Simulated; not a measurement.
Gas-phase electronic energies from the program, PBE0-D4/def2-TZVP geometries. CBS: MP2 limit from def2 TZ/QZ plus the TZ coupled-cluster correction, frozen cores. Functionals use def2-TZVPP. B3LYP here is the variant with VWN-RPA as its local correlation; programs differ in this. For Br outer-core shells are correlated without core-valence functions, which leaves a few kJ/mol of doubt a bond. Scalar relativity is left out up to krypton. One conformer a species, not always the lowest. Close contacts that the SMILES don't draw, and that count in the energies: Br···B 2.46 Å in `CBC(Cl)Br`.

Consider the formal exchange of groups at a B–Al bond: `C[BH][AlH][AlH2]` + `OC(Cl)Br` → `CBC(Cl)Br` + `[OH][AlH][AlH2]`.

`C[BH][AlH][AlH2]`:

```xyz
11

C     0.977   -1.987    0.047
B     1.114   -0.488    0.458
Al    0.276    1.197   -0.522
Al   -2.127    2.062   -0.081
H     0.220   -2.393    0.740
H     0.629   -2.199   -0.964
H     1.881   -2.569    0.253
H     1.697   -0.290    1.498
H     1.176    2.004   -1.575
H    -2.460    3.121    1.068
H    -3.382    1.542   -0.923
```

`OC(Cl)Br`:

```xyz
6

O     1.013   -0.059   -0.586
C    -0.109    0.301    0.070
Cl   -0.075   -0.145    1.794
Br   -1.729   -0.458   -0.751
H     1.125   -1.016   -0.538
H    -0.225    1.377    0.010
```

`CBC(Cl)Br`:

Cartesian coordinates in Å:
```
C 0.683 1.094 0.483
B -0.128 -0.228 0.571
C -0.438 -1.119 -0.677
Cl 0.489 -0.931 -2.145
Br -2.203 -0.193 -0.757
H 0.324 1.856 1.178
H 0.755 1.516 -0.521
H 1.707 0.852 0.804
H -0.503 -0.681 1.613
H -0.686 -2.167 -0.548
```

`[OH][AlH][AlH2]`:

Z-matrix (Å, degrees):
```
Al
Al 1 2.587
O 1 1.706 2 113.9
H 1 1.598 2 128.9 3 180.0
H 2 1.595 1 121.9 3 -90.1
H 2 1.595 1 121.9 3 90.2
H 3 0.957 1 123.0 2 -179.9
```

Problem. Is it downhill or uphill in electronic energy at CCSD(T)/CBS, and by how much? (Estimate.)

Solution. The calculation gave: Downhill: ΔE = -264.8 kJ/mol.

Problem. What do these levels give: PBE-D4, B3LYP-D4, ωB97X-V, ωB97M-V, B2PLYP, PBE0, B3LYP, MP2/def2-TZVPP, SCS-MP2/def2-TZVPP, CCSD(T)/def2-TZVPP, HF/def2-QZVPP, HF/CBS(def2)? (An estimate is asked.)

Solution. The calculation gave: PBE-D4 -235.7, B3LYP-D4 -253.7, ωB97X-V -250.2, ωB97M-V -259.0, B2PLYP -261.1, PBE0 -239.4, B3LYP -247.5, MP2/def2-TZVPP -281.4, SCS-MP2/def2-TZVPP -273.1, CCSD(T)/def2-TZVPP -262.1, HF/def2-QZVPP -251.8, HF/CBS(def2) -251.9 kJ/mol.

Largest T1 diagnostic among the species: 0.013.

From PBE to PBE0 (25 % exact exchange), in def2-TZVPP and without D4, ΔE moves by −7.6 kJ/mol. The D4 term adds −6.2 kJ/mol with B3LYP and −3.3 kJ/mol with PBE0; it sums over pairs of atoms, weighted by their polarisabilities, and B3LYP, whose exchange is more repulsive, gets the larger term. In def2-TZVPP, CCSD(T) changes the Hartree–Fock value by −11.5 kJ/mol (the triples alone add −0.7 kJ/mol) and MP2 changes it by −30.8 kJ/mol.

Wall-clock times of runs on species here (6 to 11 atoms): PBE-D4/def2-TZVPP single point (4 runs), 2 to 5.5 s each on 2 to 4 threads; B3LYP-D4/def2-TZVPP single point (4 runs), 2.9 to 10 s each on 2 to 4 threads; B97M-V/def2-TZVPP single point (3 runs), 7 to 12 s each on 2 threads; wB97M-V/def2-TZVPP single point (4 runs), 9.5 to 18 s each on 2 to 4 threads; PBE0-D4/def2-TZVP relaxation (4 runs), 21 to 72 s each on 2 to 4 threads; CCSD(T)/def2-TZVPP single point (4 runs), 18 s to 4.9 min each on 2 to 4 threads. They ran on various Arm Neoverse and Intel Xeon processors. The hosts were shared, and the program was a development build.
